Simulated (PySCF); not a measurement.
Choosing a molecule for a target property.

Each SMILES stands for a single optimised conformer of the isolated species, non-relativistic unless stated. Electronic properties by PySCF.

The conformers computed, where there is a choice (atom-mapped SMILES and torsion angles):
- `[CH2:1]=[CH:2][c:3]1[c:4]([CH3:5])[cH:6][cH:7][p:8]1[CH3:9]`: C1–C2–C3–C4 -167°
- `[CH:1]#[C:2][P:3]=[C:4]=[C:5]([CH3:6])[CH:7]([CH3:8])[CH3:9]`: C4–C5–C7–C8 -75°
- `[CH3:1][CH2:2][S:3][SiH2:4][SiH2:5][SiH2:6][SiH3:7]`: C1–C2–S3–Si4 67°, C2–S3–Si4–Si5 -84°, S3–Si4–Si5–Si6 -15°, Si4–Si5–Si6–Si7 -128°
- `[CH3:1][P@@:2](=[O:3])([PH2:4])[c:5]1[cH:6][cH:7][cH:8][s:9]1`: C1–P2–C5–C6 133°, H–P4–P2–C1 172°, H–P4–P2–C1 79°
- `[CH3:1][C:2]([CH3:3])([SiH2:4][NH2:5])[SiH2:6][CH2:7][C:8]#[N:9]`: C1–C2–Si4–N5 56°, C1–C2–Si6–C7 65°, C2–Si6–C7–C8 178°, H–N5–Si4–C2 51°, H–N5–Si4–C2 -172°

(1) Wanted: dipole moment below 1 D (PBE0/pcSseg-1) and smallest rotational constant above 0.8 GHz (GFN2-xTB), at GFN2-xTB geometries. Which candidate meets both?
A. `N[SiH2]C(C)([SiH2]CC#N)C`
B. `C[P@@](=O)(P)c1cccs1`
C. `Cc1ccccc1`
D. `C=Cc1c(C)ccp1C`
E. `CCS[SiH2][SiH2][SiH2][SiH3]`
F. `C#CP=C=C(C)C(C)C`

(2) Wanted: HOMO energy above -6.8 eV (PBE0/pcSseg-1) and HOMO–LUMO gap below 5 eV (PBE0/pcSseg-1), at GFN2-xTB geometries. Which candidate meets both?
A. `CCS[SiH2][SiH2][SiH2][SiH3]`
B. `Cc1ccccc1`
C. `C#CP=C=C(C)C(C)C`
D. `N[SiH2]C(C)([SiH2]CC#N)C`
E. `C[P@@](=O)(P)c1cccs1`
F. `C=Cc1c(C)ccp1C`

Answers

(1) C. Computed values:
```csv
species,dipole moment,smallest rotational constant
Cc1ccccc1,0.41 D,1.777 GHz
C=Cc1c(C)ccp1C,1.46 D,0.900 GHz
CCS[SiH2][SiH2][SiH2][SiH3],1.66 D,0.406 GHz
C#CP=C=C(C)C(C)C,2.41 D,0.768 GHz
C[P@@](=O)(P)c1cccs1,4.03 D,0.650 GHz
N[SiH2]C(C)([SiH2]CC#N)C,5.91 D,0.519 GHz
```

(2) F. Computed values:
```csv
species,HOMO energy,HOMO–LUMO gap
N[SiH2]C(C)([SiH2]CC#N)C,-7.62 eV,7.71 eV
C[P@@](=O)(P)c1cccs1,-7.17 eV,5.85 eV
Cc1ccccc1,-6.99 eV,6.87 eV
C#CP=C=C(C)C(C)C,-6.87 eV,5.26 eV
CCS[SiH2][SiH2][SiH2][SiH3],-6.66 eV,5.65 eV
C=Cc1c(C)ccp1C,-6.04 eV,4.61 eV
```

Time and hardware: 6 timed runs behind this (PBE0/pcSseg-1 NMR shielding; inputs of 15 to 23 atoms) needed 16 s to 2 min of wall time each (median 67 s), on one thread of Arm Neoverse N1 or Arm Neoverse V2 (where recorded). Some hosts were shared, so the times are rough.
